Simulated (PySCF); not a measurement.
TcMe(py)O3 (SMILES [CH3][Tc](=[O])(=[O])(=[O])<-[n]1ccccc1): shieldings with and without spin–orbit coupling

Bonds: Tc1-C2, Tc1-N6, Tc1-O17, Tc1-O18, Tc1-O19, N6-C7, N6-C11, C7-C8, C8-C9, C9-C10, C10-C11. C2 carries H3, H4, H5; C7 carries H12; C8 carries H13; C9 carries H14; C10 carries H15; C11 carries H16.

[PySCF 2.14.0: GIAO shieldings; PBE0/pcSseg-1 (x2c-TZVPall-2c with s functions decontracted on Tc), gas phase, finite nuclei, structure from PBE0-D3(BJ)/def2-SVP]

Equivalent atoms are averaged.

Isotropic shieldings, spin-free X2C:
```json
{"atoms": "Tc1", "σ (ppm)": "-2312"}
{"atoms": "O17/O18/O19", "σ (ppm)": "-960.2"}
{"atoms": "N6", "σ (ppm)": "-65.7"}
{"atoms": "C2", "σ (ppm)": "156.1"}
{"atoms": "C7/C11", "σ (ppm)": "31.9"}
{"atoms": "C8/C10", "σ (ppm)": "54.6"}
{"atoms": "C9", "σ (ppm)": "40.0"}
{"atoms": "H3/H4/H5", "σ (ppm)": "29.81"}
{"atoms": "H12/H16", "σ (ppm)": "23.17"}
{"atoms": "H13/H15", "σ (ppm)": "23.98"}
{"atoms": "H14", "σ (ppm)": "23.52"}
```

Q: Give the shieldings of the two-component calculation and the changes.

A: 
```
      atoms  place against the nearest atom past Zn  spin change  σ, full (ppm)
        Tc1                                  itself         +462          -1850
O17/O18/O19                                  bonded         +5.5         -954.6
         N6                                  bonded         -1.3          -66.9
         C2                                  bonded         -0.2          155.9
     C7/C11                            2 bonds away         +0.5           32.4
     C8/C10                            3 bonds away         +0.3           54.9
         C9                            4 bonds away         +0.4           40.4
   H3/H4/H5                            2 bonds away        -0.20          29.61
    H12/H16                            3 bonds away        -0.04          23.13
    H13/H15                            4 bonds away        -0.01          23.96
        H14                            5 bonds away        -0.02          23.50
```

Spin change: spin–orbit X2C less spin-free X2C; at a heavy nucleus it also holds the spin-dependent field terms, which shield all compounds of the element alike (a few ppm at F already). Among H and C the largest spin change is at C7/C11 (2 bonds away): shielded by 0.5 ppm, so its chemical shift falls against a spin-free estimate.

Q: How much does spin–orbit coupling lower the total energy, and what happens to the HOMO–LUMO gap?

A: With screened-nuclear spin–orbit coupling the energy falls by 8.4 eV, nearly all of it in the cores of the heavy atoms; the gap goes from 4.85 to 4.82 eV.

Cost: of two timed runs behind this (inputs of 19 atoms), the shorter took 3.7 min of wall time and the longer 14 min, on one thread of Arm Neoverse V1. The hosts were shared, so the times are rough.
